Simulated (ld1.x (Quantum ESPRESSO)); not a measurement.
Wu–Cohen TM dataset for radium (Ra), scalar-relativistic all-electron reference.

Input for ld1.x (Quantum ESPRESSO) 7.5:

```
&input
   title='Ra', zed=88., rel=1, dft='WC', iswitch=3,
   config='[Rn] 6d1 7s1 7p0',
   nld=3, rlderiv=4.55, eminld=-2.0, emaxld=5.0, deld=0.02
 /
 &inputp
   pseudotype=2, tm=.true., lloc=1,
   nlcc=.false.,
   file_pseudopw='Ra.UPF', file_wfcaegen='ae.wfc', file_wfcncgen='nc.wfc', file_beta='beta', file_chi='chi'
 /
3
7S  1  0   1.00   0.00  3.05  3.05  0.0
6D  3  2   1.00   0.00  4.20  4.20  0.0
7P  2  1   0.00   0.00  3.75  3.75  0.0
 &test
   configts(1)='6d1 7s1 7p0'
 /
```

Command:

```bash
ld1.x < Ra.in > Ra.out
```

Output (shortened: banner, matrices, multipoles, cross overlaps and the repeated all-electron block are left out):

```
Program LD1 v.7.5
     --------------------------- All-electron run ----------------------------

     Ra
     scalar relativistic calculation

     atomic number is 88.00
     dft =WC   lsd =0 sic =0 latt =0  beta=0.20 tr2=1.0E-14
     Exchange-correlation= WC
                           (   1   4  11   4   0   0   0)
     mesh =1287 r(mesh) =  99.25211 a.u. xmin = -7.00 dx = 0.01250
     1 Ry =  13.60569312 eV, c = 137.03599908

     n l     nl                  e(Ry)          e(Ha)          e(eV)
     1 0     1S 1( 2.00)     -7661.1675     -3830.5838   -104235.4942
     2 0     2S 1( 2.00)     -1407.8856      -703.9428    -19155.2592
     2 1     2P 1( 6.00)     -1185.7865      -592.8933    -16133.4479
     3 0     3S 1( 2.00)      -349.1941      -174.5970     -4751.0273
     3 1     3P 1( 6.00)      -286.8322      -143.4161     -3902.5508
     4 0     4S 1( 2.00)       -85.6313       -42.8157     -1165.0736
     4 1     4P 1( 6.00)       -65.2359       -32.6180      -887.5800
     3 2     3D 1(10.00)      -229.1221      -114.5610     -3117.3648
     5 0     5S 1( 2.00)       -17.7855        -8.8927      -241.9836
     5 1     5P 1( 6.00)       -11.6942        -5.8471      -159.1075
     4 2     4D 1(10.00)       -43.4950       -21.7475      -591.7802
     6 0     6S 1( 2.00)        -2.5373        -1.2687       -34.5218
     5 2     5D 1(10.00)        -5.0482        -2.5241       -68.6844
     4 3     4F 1(14.00)       -19.9964        -9.9982      -272.0644
     6 1     6P 1( 6.00)        -1.1882        -0.5941       -16.1662
     6 2     6D 1( 1.00)        -0.0816        -0.0408        -1.1101
     7 0     7S 1( 1.00)        -0.2290        -0.1145        -3.1162
     7 1     7P 1( 0.00)        -0.0675        -0.0337        -0.9177

     final scf error:  6.6E-15 reached in  27 iterations

     Etot =  -49945.446581 Ry,  -24972.723291 Ha, -679542.419077 eV

     Ekin =   57788.230202 Ry,   28894.115101 Ha,  786248.926244 eV
     Encl = -125671.849266 Ry,  -62835.924633 Ha,-1709852.615310 eV
     Eh   =   18807.720609 Ry,    9403.860305 Ha,  255892.074954 eV
     Exc  =    -869.548127 Ry,    -434.774063 Ha,  -11830.804965 eV

     normalization and overlap integrals

     s(1S/1S) =  1.000000  <r> =   0.0145  <r2> =    0.0003  r(max) =   0.0087
     s(2S/2S) =  1.000000  <r> =   0.0612  <r2> =    0.0044  r(max) =   0.0516
     s(2P/2P) =  1.000000  <r> =   0.0564  <r2> =    0.0039  r(max) =   0.0438
     s(3S/3S) =  1.000000  <r> =   0.1578  <r2> =    0.0285  r(max) =   0.1455
     s(3P/3P) =  1.000000  <r> =   0.1611  <r2> =    0.0301  r(max) =   0.1474
     s(4S/4S) =  1.000000  <r> =   0.3438  <r2> =    0.1333  r(max) =   0.3239
     s(4P/4P) =  1.000000  <r> =   0.3687  <r2> =    0.1544  r(max) =   0.3448
     s(3D/3D) =  1.000000  <r> =   0.1463  <r2> =    0.0250  r(max) =   0.1207
     s(5S/5S) =  1.000000  <r> =   0.7312  <r2> =    0.5977  r(max) =   0.6857
     s(5P/5P) =  1.000000  <r> =   0.8255  <r2> =    0.7652  r(max) =   0.7673
     s(4D/4D) =  1.000000  <r> =   0.3843  <r2> =    0.1700  r(max) =   0.3491
     s(6S/6S) =  1.000000  <r> =   1.6747  <r2> =    3.1389  r(max) =   1.5071
     s(5D/5D) =  1.000000  <r> =   0.9959  <r2> =    1.1300  r(max) =   0.8804
     s(4F/4F) =  1.000000  <r> =   0.3877  <r2> =    0.1772  r(max) =   0.3081
     s(6P/6P) =  1.000000  <r> =   2.1030  <r2> =    4.9990  r(max) =   1.8407
     s(6D/6D) =  1.000000  <r> =   4.4661  <r2> =   24.5799  r(max) =   3.0730
     s(7S/7S) =  1.000000  <r> =   4.7872  <r2> =   25.9528  r(max) =   4.0966
     s(7P/7P) =  1.000000  <r> =   7.2198  <r2> =   60.0427  r(max) =   5.8134

     ------------------------ End of All-electron run ------------------------

     --------------------- Generating NC pseudopotential ---------------------

      Generating local pot.: lloc=1, matching radius rcloc =   3.7500

      Wfc   7S  rcut= 3.073  Using Troullier-Martins method

      Wfc   6D  rcut= 4.148  Using Troullier-Martins method

     ------------------- End of pseudopotential generation -------------------

     Computing logarithmic derivative in   4.55594
     Computing logarithmic derivative in   4.55594
     Computing the partial wave expansion
     R is outside the sphere for l=    0 j= 0.00
       no projector for channel:   1
     R is outside the sphere for l=    2 j= 0.00

     ---------------------- Testing the pseudopotential ----------------------

     Ra
     scalar relativistic calculation

     atomic number is 88.00   valence charge is  2.00
     dft =WC   lsd =0 sic =0 latt =0  beta=0.20 tr2=1.0E-14
     mesh =1287 r(mesh) =  99.25211 xmin = -7.00 dx = 0.01250

     n l     nl             e AE (Ry)        e PS (Ry)    De AE-PS (Ry)
     3 2     6D   1( 1.00)       -0.08159       -0.08159       -0.00000
     1 0     7S   1( 1.00)       -0.22904       -0.22904       -0.00000
     2 1     7P   1( 0.00)       -0.06745       -0.06751        0.00006

     eps = 1.3E-16  iter =  6

     Etot =  -49945.446581 Ry,  -24972.723291 Ha, -679542.419077 eV
     Etotps =    -0.961142 Ry,      -0.480571 Ha,     -13.076997 eV

     Ekin =       0.840308 Ry,       0.420154 Ha,      11.432969 eV
     Encl =      -1.073850 Ry,      -0.536925 Ha,     -14.610475 eV
     Ehrt =       0.782311 Ry,       0.391155 Ha,      10.643877 eV
     Ecxc =      -0.442752 Ry,      -0.221376 Ha,      -6.023951 eV
     Epseu=      -1.067158 Ry,      -0.533579 Ha,     -14.519418 eV

     ---------------------- End of pseudopotential test ----------------------
```

Note: ghost state, extra bound levels that the all-electron valence spectrum of the same l lacks: s at -60.7 eV. A true bound ghost makes a file unfit for plane-wave use.

Generation and configuration tests took about 2.6 s on one core of a shared server CPU.

Transferability test of the new file with ld1.x, input:

```
&input
   title='Ra', zed=88., rel=1, dft='WC', iswitch=2,
   config='[Rn] 6d1 7s1 7p0'
 /
 &test
   file_pseudo='Ra.UPF', nconf=8,
   configts(1)='6d1 7s1 7p0',
   configts(2)='6d0 7s2 7p0',
   configts(3)='6d0 7s1 7p0',
   configts(4)='6d0 7s1.5 7p0',
   configts(5)='6d0.5 7s1.5 7p0',
   configts(6)='6d0 7s0 7p2',
   configts(7)='6d0 7s0 7p1',
   configts(8)='6d1 7s0 7p0'
 /
```

```bash
ld1.x < Ra.test.in > Ra.test.out
```

Pseudopotential blocks of its output, shortened (energy terms left out):

```
     ---------------------- Testing the pseudopotential ----------------------

     n l     nl             e AE (Ry)        e PS (Ry)    De AE-PS (Ry)
     3 2     6D   1( 1.00)       -0.08159       -0.08159       -0.00000
     1 0     7S   1( 1.00)       -0.22904       -0.22904       -0.00000
     2 1     7P   1( 0.00)       -0.06745       -0.06751        0.00006

     eps = 8.4E-15  iter =  5

     Etot =  -49945.446581 Ry,  -24972.723291 Ha, -679542.419077 eV
     Etotps =    -0.961142 Ry,      -0.480571 Ha,     -13.076997 eV

     ---------------------- End of pseudopotential test ----------------------

          ---------------------- Testing the pseudopotential ----------------------

     n l     nl             e AE (Ry)        e PS (Ry)    De AE-PS (Ry)
     3 2     6D   1( 0.00)       -0.09719       -0.07638       -0.02081  !
     1 0     7S   1( 2.00)       -0.24298       -0.24026       -0.00272
     2 1     7P   1( 0.00)       -0.07128       -0.07011       -0.00117

     eps = 2.6E-15  iter = 19

     Etot =  -49945.593188 Ry,  -24972.796594 Ha, -679544.413767 eV
     Etotps =    -1.112326 Ry,      -0.556163 Ha,     -15.133969 eV
     dEtot_ae =      -0.146607 Ry
     dEtot_ps =      -0.151185 Ry,   Delta E=       0.004578 Ry

     ---------------------- End of pseudopotential test ----------------------

          ---------------------- Testing the pseudopotential ----------------------

     n l     nl             e AE (Ry)        e PS (Ry)    De AE-PS (Ry)
     3 2     6D   1( 0.00)       -0.44866       -0.41410       -0.03456  !
     1 0     7S   1( 1.00)       -0.56222       -0.56263        0.00041
     2 1     7P   1( 0.00)       -0.33413       -0.34987        0.01574  !

     eps = 7.6E-15  iter = 14

     Etot =  -49945.192753 Ry,  -24972.596376 Ha, -679538.965560 eV
     Etotps =    -0.713047 Ry,      -0.356524 Ha,      -9.701504 eV
     dEtot_ae =       0.253829 Ry
     dEtot_ps =       0.248094 Ry,   Delta E=       0.005735 Ry

     ---------------------- End of pseudopotential test ----------------------

          ---------------------- Testing the pseudopotential ----------------------

     n l     nl             e AE (Ry)        e PS (Ry)    De AE-PS (Ry)
     3 2     6D   1( 0.00)       -0.26603       -0.23973       -0.02630  !
     1 0     7S   1( 1.50)       -0.39950       -0.39816       -0.00134
     2 1     7P   1( 0.00)       -0.19870       -0.20109        0.00239

     eps = 2.8E-16  iter = 14

     Etot =  -49945.432951 Ry,  -24972.716475 Ha, -679542.233623 eV
     Etotps =    -0.953132 Ry,      -0.476566 Ha,     -12.968016 eV
     dEtot_ae =       0.013631 Ry
     dEtot_ps =       0.008010 Ry,   Delta E=       0.005621 Ry

     ---------------------- End of pseudopotential test ----------------------

          ---------------------- Testing the pseudopotential ----------------------

     n l     nl             e AE (Ry)        e PS (Ry)    De AE-PS (Ry)
     3 2     6D   1( 0.50)       -0.08839       -0.08524       -0.00315
     1 0     7S   1( 1.50)       -0.23531       -0.23440       -0.00091
     2 1     7P   1( 0.00)       -0.06884       -0.06869       -0.00015

     eps = 4.2E-15  iter = 15

     Etot =  -49945.520096 Ry,  -24972.760048 Ha, -679543.419293 eV
     Etotps =    -1.035292 Ry,      -0.517646 Ha,     -14.085860 eV
     dEtot_ae =      -0.073515 Ry
     dEtot_ps =      -0.074150 Ry,   Delta E=       0.000636 Ry

     ---------------------- End of pseudopotential test ----------------------

          ---------------------- Testing the pseudopotential ----------------------

     n l     nl             e AE (Ry)        e PS (Ry)    De AE-PS (Ry)
     3 2     6D   1( 0.00)       -0.21686       -0.12175       -0.09511  !
     1 0     7S   1( 0.00)       -0.33586       -0.27868       -0.05717  !
     2 1     7P   1( 2.00)       -0.15216       -0.13631       -0.01585  !

     eps = 7.3E-15  iter = 41

     Etot =  -49945.238400 Ry,  -24972.619200 Ha, -679539.586623 eV
     Etotps =    -0.789680 Ry,      -0.394840 Ha,     -10.744147 eV
     dEtot_ae =       0.208181 Ry
     dEtot_ps =       0.171461 Ry,   Delta E=       0.036720 Ry

     ---------------------- End of pseudopotential test ----------------------

          ---------------------- Testing the pseudopotential ----------------------

     n l     nl             e AE (Ry)        e PS (Ry)    De AE-PS (Ry)
     3 2     6D   1( 0.00)       -0.50977       -0.36814       -0.14163  !
     1 0     7S   1( 0.00)       -0.61003       -0.51566       -0.09436  !
     2 1     7P   1( 1.00)       -0.39096       -0.35965       -0.03131  !

     eps = 8.2E-15  iter = 52

     Etot =  -49944.968740 Ry,  -24972.484370 Ha, -679535.917710 eV
     Etotps =    -0.543728 Ry,      -0.271864 Ha,      -7.397800 eV
     dEtot_ae =       0.477842 Ry
     dEtot_ps =       0.417413 Ry,   Delta E=       0.060428 Ry

     ---------------------- End of pseudopotential test ----------------------

          ---------------------- Testing the pseudopotential ----------------------

     n l     nl             e AE (Ry)        e PS (Ry)    De AE-PS (Ry)
     3 2     6D   1( 1.00)       -0.40014       -0.40458        0.00443
     1 0     7S   1( 0.00)       -0.51968       -0.51834       -0.00134
     2 1     7P   1( 0.00)       -0.30545       -0.30129       -0.00416

     eps = 8.3E-15  iter = 19

     Etot =  -49945.076728 Ry,  -24972.538364 Ha, -679537.386960 eV
     Etotps =    -0.588418 Ry,      -0.294209 Ha,      -8.005835 eV
     dEtot_ae =       0.369854 Ry
     dEtot_ps =       0.372724 Ry,   Delta E=      -0.002870 Ry

     ---------------------- End of pseudopotential test ----------------------
```
